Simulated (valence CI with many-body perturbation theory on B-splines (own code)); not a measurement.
# Forbidden lines of Md⁸⁰⁺

Level of theory: relativistic CI+MBPT: three valence electrons over a frozen Dirac-Fock core [Ar], radial functions for each j: 9 s, 9 p, 10 d, 8 f, 5 g, 3 h, 1 i, with the one-electron correlation potential Σ1, the two-electron term Σ2, the three-electron term Σ3, Breit, model QED; selected CI, second order for the rest (own B-spline code, finite nucleus).

No measured spectrum was set against this ion. As an estimate, large intervals hold to a few tenths of a per cent, small ones and those within an open d or f shell to about a per cent. The list stops below the first excitations out of the core. Only levels of the ground parity were solved; by the run's estimate the other parity begins above the list, which can be wrong where configurations are misplaced.

Lines 1 to 6 of 6 in falling wavelength, among levels below 2858000 cm⁻¹, chosen from the decays that carry over 1 % of a level's rate. Wavelengths and rates use the calculated energies. Electric multipoles are in the length gauge, E1 and E2 with the static RPA response of the core. Weak lines are less certain than strong ones. Lines between different terms over intervals too small for the method are left out, as are lines whose strength nearly cancels. Branching is blank where the lifetime is uncertain.

Levels are named by their leading jj configuration (3d3/2^4 stands for four electrons in 3d with j = 3/2), which in mixed levels can hold well under half, so a name can repeat and another be missing.

```csv
λ vac (Å),Upper,Lower,Type,A (s⁻¹),Branch %
1057,(3d3/2^2 3d5/2) J=9/2,(3d3/2^2 3d5/2) J=5/2,E2,1.64e-04,
873.0,(3d3/2^2 3d5/2) J=7/2,(3d3/2^2 3d5/2) J=5/2,M1,1.33e+04,8.4
40.73,(3d3/2^2 3d5/2) J=5/2,(3d3/2^3) J=3/2,M1,3.04e+08,100.0
39.58,(3d3/2^2 3d5/2) J=3/2,(3d3/2^3) J=3/2,M1,2.36e+08,100.0
38.92,(3d3/2^2 3d5/2) J=7/2,(3d3/2^3) J=3/2,E2,1.44e+05,91.5
38.61,(3d3/2^2 3d5/2) J=1/2,(3d3/2^3) J=3/2,M1,8.57e+07,99.6
```

The calculation behind this needed 25 s (wall time) on one thread of Arm Neoverse V2. The host was shared with other jobs, which can slow a run.
